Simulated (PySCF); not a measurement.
```xyz
4
charge -1 multiplicity 1, angstrom
At    0.0000    0.1346    0.0000
O    -0.0016   -0.5842    1.8262
O     1.5823   -0.5842   -0.9117
O    -1.5807   -0.5842   -0.9145
```

These are results of PBE0/[At def2-SVPD with ECP60, O def2-SVPD], scalar-relativistic core potentials, density fitting, no spin–orbit coupling, PySCF, not measurements.

This geometry of [AtO3]- is a stationary point at this level.

Task: What is the point group?

Result: C3v.

Task: Is it a minimum?

Result: Yes: all harmonic wavenumbers are real.

Task: Which band is strongest in the infrared?

Result: 702 cm⁻¹ (e), 307 km/mol.

Task: What are the dipole moment and the gap between the highest occupied and lowest empty levels?

Result: 5.54 D about the centre of mass and 5.36 eV.

Task: Give the atomic charges and bond orders.

Result: 
```
  atom  Mulliken  Löwdin  polar tensor  Mayer order to At1
   At1      2.03    2.05          1.40                   –
O2,3,4     -1.01   -1.02         -0.80                1.08
```

This need not be the most stable arrangement of these atoms. The lowest empty level of this anion is unbound, so it and the gap depend on the basis. Spin–orbit coupling, left out here, can matter for elements this heavy.

Run time: the PySCF run behind this (4 atoms in its input) took 18 s of wall time on 4 threads (processor not recorded).
